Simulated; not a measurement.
Values are calculated unless marked as measured or tabulated.
U+, configuration [Rn] 5f3 7s1 7p1 (not the ground configuration). Level of theory: scalar-relativistic Kohn-Sham, SCAN, spin-unpolarised, spherical densities, finite nucleus; meta-GGA in the generalised Kohn-Sham scheme; Fermi nuclear charge, rms radius 5.8571 fm (a radial shooting solver on a logarithmic mesh with Libxc functionals).

Local quantities along the radius. ELF = 1/(1 + alpha^2) is the electron localisation function; alpha = (tau - tau_W)/tau_unif compares the Pauli kinetic energy density with that of the uniform gas; s = |grad rho|/(2 (3 pi^2)^(1/3) rho^(4/3)) is the reduced gradient; -r V(r) is the screened charge that the Kohn-Sham potential presents (atomic units). tau is taken from the large components.

r (bohr)     ELF    alpha       s  -r V(r)
0.0007584  1.000  0.01893   1.073    91.58
0.001044   1.000  0.02148  0.9138    91.39
0.00145    0.999  0.02549  0.7949    91.12
0.001997   0.999  0.03173  0.7155    90.77
0.002772   0.998  0.04262  0.6669    90.27
0.003817   0.996  0.06215  0.6486    89.61
0.005299   0.990   0.1029  0.6588    88.70
0.007297   0.964   0.1938  0.6949    87.53
0.01013    0.846   0.4271  0.7407    86.02
0.01395    0.531   0.9396  0.7165    83.71
0.01937    0.335    1.408  0.4983    81.20
0.02667    0.497    1.005  0.2928    77.81
0.03702    0.730   0.6085  0.3276    73.87
0.05139    0.654   0.7279  0.4582    68.72
0.07077    0.361    1.330  0.3881    62.83
0.09825    0.543   0.9171  0.2018    55.87
0.1353     0.695   0.6620  0.3659    48.63
0.1878     0.330    1.424  0.3991    40.30
0.2587     0.562   0.8831  0.1565    32.44
0.3591     0.686   0.6771  0.4120    24.79
0.4945     0.323    1.446  0.5082    18.25
0.6864     0.598   0.8203  0.3265    13.31
0.9453     0.508   0.9842  0.5521    8.731
1.312      0.411    1.196  0.5281    5.692
1.807      0.600   0.8158  0.7132    3.998
2.509      0.257    1.700   1.233    2.490
3.482      0.101    2.980   1.018    2.126
4.796      0.395    1.238   1.293    1.859
6.657      0.177    2.159   3.093    1.212
9.168      0.011    9.528   9.420    1.208
12.73      0.000    103.1   45.31    1.052

On this mesh the ELF has minima near r = 0.019, 0.071, 0.19, 0.49, 1.1, 2.9 bohr, which separate the shells, and maxima near 0.043 (0.74), 0.14 (0.70), 0.31 (0.71), 0.81 (0.64), 1.8 (0.60), 4.8 (0.39).

Run time: the calculation behind this took 0.16 s (wall time) on one thread (processor not recorded).
